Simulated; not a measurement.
Compare A (`FC1C[SiH2]1`) with its isomer B (`C=C(F)[SiH3]`).

Calculated with an electronic-structure code (gas phase, PBE0-D4/def2-TZVP geometries, no zero-point term in ΔE). CCSD(T)/CBS is the MP2 limit (def2-TZVPP, def2-QZVPP) plus CCSD(T) − MP2 in def2-TZVPP, frozen cores. Functionals use def2-TZVPP. B3LYP here is the variant with VWN-RPA as its local correlation; programs differ in this.

A:

Z-matrix (Å, degrees):
```
C
C 1 1.522
Si 1 1.863 2 65.8
F 1 1.372 2 116.1 3 116.1
H 1 1.088 2 115.4 3 -112.1
H 2 1.085 1 117.8 3 118.2
H 2 1.087 1 113.5 3 -106.4
H 3 1.478 1 119.3 2 -107.2
H 3 1.476 1 119.0 2 100.8
```

B:

Z-matrix (Å, degrees):
```
Si
C 1 1.877
H 1 1.485 2 109.8
H 1 1.485 2 109.8 3 119.7
H 1 1.483 2 107.6 3 -120.1
F 2 1.354 1 114.2 3 -59.8
C 2 1.323 1 126.7 3 120.2
H 7 1.084 2 121.6 1 180.0
H 7 1.082 2 119.7 1 -0.0
```

(1) Which isomer does CCSD(T)/CBS put lower? Give the gap. (Best estimate.)

(2) Give E(B) − E(A) in kcal/mol with MP2/def2-TZVPP, CCSD(T)/def2-TZVPP, ωB97M-V, B3LYP, CCSD/def2-TZVPP, B2PLYP, r2SCAN-D4. (An estimate is asked.)

(3) Does the order hold for the free energy at 298.15 K (harmonic terms from PBE0-D4)? (Estimate.)

Largest T1 diagnostic: 0.013.

## Answers

(1) The program gave: B, by 14.4 kcal/mol.

(2) The program gave: MP2/def2-TZVPP -13.0, CCSD(T)/def2-TZVPP -14.9, ωB97M-V -13.0, B3LYP -16.0, CCSD/def2-TZVPP -15.1, B2PLYP -15.4, r2SCAN-D4 -12.2. None reverses the order clearly.

(3) Computed: Yes: G(B) − G(A) = -16.7 kcal/mol.

Leaving LDA and LC-ωPBE aside and taking each functional with its dispersion term where it has one, the values, not all of them listed here, spread over 6.5 kcal/mol, from BLYP-D4 to PBE0-D4. LDA lies +3.9 kcal/mol from PBE without D4. In def2-TZVPP, CCSD(T) changes the Hartree–Fock value by +6.2 kcal/mol (the triples alone add +0.2 kcal/mol) and MP2 changes it by +8.1 kcal/mol.

Wall times of runs on species here (9 atoms): BLYP-D4/def2-TZVPP single point (2 runs), 1.8 to 2.3 s each; PBE0-D4/def2-TZVPP single point (2 runs), 2.3 to 3.1 s each; B97M-V/def2-TZVPP single point (2 runs), 7.5 to 11 s each; wB97M-V/def2-TZVPP single point (2 runs), 9.5 to 12 s each; PBE0-D4/def2-TZVP relaxation (2 runs), 22 to 26 s each; PBE0-D4/def2-TZVP vibrational analysis (2 runs), 94 s to 2 min each. They ran on 2 threads of Arm Neoverse V1 or Arm Neoverse V2. The hosts were shared, so the times are rough. The program was a development build.
